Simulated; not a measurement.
A structure relaxed at PBE-D4/def2-SVP, charge 0, singlet:

```xyz
68

Si   -2.378   -1.442   -1.761
Si    0.367   -2.850   -1.235
Si   -0.880    1.016   -3.005
Si    1.867   -0.390   -2.479
Si    1.127   -3.838    1.643
Si   -1.624   -2.431    1.112
Si   -0.157    0.026   -0.138
Si   -2.138    0.454    2.237
Si    0.582   -0.959    2.722
Si   -2.891    1.440   -0.636
Si   -0.654    2.888    1.006
Si    2.574   -1.378    0.376
Si    4.110    1.057   -0.833
Si    2.066    1.475    1.491
Si    1.358    2.464   -1.365
Si    0.106    1.900    3.883
C    -3.006   -2.295   -0.183
C    -0.277   -3.574    0.404
C    -1.109   -2.694   -2.418
C     0.499   -0.056   -3.753
C    -1.582    0.261   -1.390
C     1.156   -1.150   -0.882
C     0.015    2.663   -2.691
C     2.679    1.278   -2.051
C    -3.557    0.799    1.024
C     1.877   -2.131    1.975
C    -0.848   -0.728    1.479
C     0.645    1.721    0.240
C    -1.290    2.113    2.624
C     1.367    0.730    3.092
C    -2.143    3.118   -0.150
C     3.364    0.310    0.740
H    -3.501   -1.240   -2.750
H     1.418   -3.762   -1.824
H    -2.017    1.196   -3.983
H     2.897   -1.335   -3.052
H     2.168   -4.775    1.081
H     0.605   -4.446    2.922
H    -2.167   -3.007    2.399
H    -2.674   -0.162    3.509
H     0.035   -1.555    3.998
H    -4.009    1.616   -1.636
H    -0.002    4.221    1.292
H     3.610   -2.307   -0.213
H     5.165    0.142   -1.406
H     4.765    2.383   -0.531
H     2.698    2.815    1.788
H     1.982    3.803   -1.046
H    -0.421    1.319    5.173
H     0.743    3.230    4.205
H    -3.301   -3.329   -0.468
H    -3.910   -1.815    0.240
H    -0.749   -4.559    0.179
H    -1.617   -3.684   -2.452
H    -0.776   -2.475   -3.451
H     0.124   -0.997   -4.200
H     0.951    0.531   -4.584
H     0.521    2.943   -3.642
H    -0.675    3.493   -2.446
H     3.076    1.717   -2.995
H    -4.219   -0.081    0.916
H    -4.180    1.612    1.459
H     2.713   -2.233    2.703
H    -2.058    2.798    3.052
H     2.214    0.572    3.799
H    -1.884    3.748   -1.022
H    -2.925    3.669    0.418
H     4.172    0.160    1.492
```

Question: Give its formula.

Answer: C16H36Si16, a nanocrystal cut from zinc blende SiC (hydrogen-capped).

Question: Summarise the bond lengths by kind (pairs closer than 1.2 times the sum of covalent radii, bridged metal pairs left out).

Answer: 46 × C–Si 1.89 to 1.92 Å; 18 × C–H 1.11 Å; 18 × H–Si 1.51 Å.

Single mean-field runs in def2-SVP are fitted with def2-universal-jkfit.

Cost: the PBE-D4/def2-SVP relaxation behind this (68 atoms in its input) took 21 s (wall time) on one NVIDIA H100 GPU, with 4 threads of AMD EPYC 7R13. Command: `dft run in.yaml --threads 4 --pin off --events-out ev --progress --plain --max-ram 46080MiB --backend cuda --devices 0, --max-vram 37GiB`. The host and GPU were shared with other jobs. The program was a development build.
